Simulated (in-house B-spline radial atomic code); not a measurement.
Inner levels of uranium as electrons are removed. A shift is the extra binding of the orbital against the neutral atom ([Rn] 5f3 6d1 7s2). The density at the nucleus is averaged over the nuclear charge. Computed with a radial B-spline atomic code at the basis-set limit: Dirac-Hartree-Fock, average of the configuration, finite nuclei.

| ion | configuration | shift of 4d3/2 (eV) | shift of 4f5/2 (eV) | shift of 2p1/2 (eV) | radius of 4d3/2 (bohr) | radius of 4f5/2 (bohr) | radius of 2p1/2 (bohr) | Σ<r²> (bohr²) |
| --- | --- | --- | --- | --- | --- | --- | --- | --- |
| U22+ | [Xe] 4f14 5d2 | 488.54 | 489.48 | 513.55 | 0.34832 | 0.34529 | 0.045827 | 10.442 |
| U23+ | [Xe] 4f14 5d1 | ? | ? | ? | ? | ? | ? | ? |
| U24+ | [Xe] 4f14 | 559.94 | 561.24 | 592.32 | 0.34763 | 0.34378 | 0.045826 | 8.9685 |
| U25+ | [Kr] 4d10 4f14 5s2 5p5 | 599.11 | 600.51 | 636 | 0.3471 | 0.34284 | 0.045824 | 8.3694 |
| U26+ | [Kr] 4d10 4f14 5s2 5p4 | 638.75 | 640.27 | 680.35 | 0.34656 | 0.34189 | 0.045822 | 7.7863 |
| U27+ | [Kr] 4d10 4f14 5s2 5p3 | ? | ? | ? | ? | ? | ? | ? |
| U28+ | [Kr] 4d10 4f14 5s2 5p2 | 719.42 | 721.21 | 771.04 | 0.34544 | 0.33996 | 0.045819 | 6.6653 |
| U29+ | [Kr] 4d10 4f14 5s2 5p1 | 760.45 | 762.38 | 817.39 | 0.34486 | 0.33899 | 0.045817 | 6.1262 |
| U30+ | [Kr] 4d10 4f14 5s2 | 801.93 | 804.02 | 864.39 | 0.34427 | 0.338 | 0.045815 | 5.6005 |
| U31+ | [Kr] 4d10 4f14 5s1 | 846.02 | 848.3 | 914.29 | 0.34358 | 0.33688 | 0.045813 | 5.1499 |
| U32+ | [Kr] 4d10 4f14 | 890.55 | 893.02 | 964.83 | 0.34288 | 0.33576 | 0.045811 | 4.7094 |
| U33+ | [Kr] 4d10 4f13 | ? | ? | ? | ? | ? | ? | ? |
| U34+ | [Kr] 4d10 4f12 | 1013.81 | 1021.35 | 1111.03 | 0.33871 | 0.32868 | 0.045814 | 4.3192 |
| U35+ | [Kr] 4d10 4f11 | 1076.82 | 1087.15 | 1186.39 | 0.33662 | 0.32528 | 0.045816 | 4.1354 |
| U36+ | [Kr] 4d10 4f10 | 1140.73 | 1154.02 | 1263.24 | 0.33455 | 0.32197 | 0.045818 | 3.9586 |

Task: Fill in the row of U23+.

Result: shift of 4d3/2 (eV): 523.95; shift of 4f5/2 (eV): 525.07; shift of 2p1/2 (eV): 552.55; radius of 4d3/2 (bohr): 0.34798; radius of 4f5/2 (bohr): 0.34455; radius of 2p1/2 (bohr): 0.045826; Σ<r²> (bohr²): 9.6924.

Task: Fill in the row of U27+.

Result: shift of 4d3/2 (eV): 678.85; shift of 4f5/2 (eV): 680.5; shift of 2p1/2 (eV): 725.36; radius of 4d3/2 (bohr): 0.34601; radius of 4f5/2 (bohr): 0.34093; radius of 2p1/2 (bohr): 0.045821; Σ<r²> (bohr²): 7.2185.

Task: Fill in the row of U33+.

Result: shift of 4d3/2 (eV): 951.72; shift of 4f5/2 (eV): 956.64; shift of 2p1/2 (eV): 1037.18; radius of 4d3/2 (bohr): 0.34079; radius of 4f5/2 (bohr): 0.33217; radius of 2p1/2 (bohr): 0.045812; Σ<r²> (bohr²): 4.5104.

Timing: 16 timed runs behind this needed 0.66 to 2.1 s of wall time each (median 0.95 s), on one thread (processor not recorded).
